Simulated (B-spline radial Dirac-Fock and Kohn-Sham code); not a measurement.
X-ray emission lines of Lr⁵³⁺

System: lawrencium as Lr⁵³⁺, [Kr] 4d10 4f4.

The computed values come from a radial atomic solver: multi-electron Dirac-Fock with separately optimised hole states, Breit and Lamb-shift corrections added in first order. A line energy is the difference of two single-hole energies; the list is a selection of electric-dipole transitions between resolved j subshells. Correlation and solid-state effects are left out.

| line | energy (eV) | wavelength (Å) |
| --- | --- | --- |
| Kβ2' | 151787.9 | 0.081683 |
| Kβ2'' | 151278.6 | 0.081958 |
| Kβ1 | 147172.2 | 0.084244 |
| Kβ3 | 145536.2 | 0.085191 |
| Kα1 | 130613.7 | 0.094924 |
| Kα2 | 123866.0 | 0.10010 |
| Lγ3 | 28908.9 | 0.42888 |
| Lγ2 | 28399.6 | 0.43657 |
| Lγ1 | 28242.2 | 0.43900 |
| Lγ5 | 27204.3 | 0.45575 |
| Lβ3 | 24293.2 | 0.51037 |
| Lβ1 | 23978.7 | 0.51706 |
| Lβ4 | 22657.2 | 0.54722 |
| Lβ2 | 21588.3 | 0.57431 |
| Lβ15 | 21494.5 | 0.57682 |
| Lη | 21223.4 | 0.58419 |
| Lβ6 | 20456.7 | 0.60608 |
| Lα1 | 17535.3 | 0.70705 |
| Lα2 | 17231.1 | 0.71954 |
| Lℓ | 14475.7 | 0.85650 |
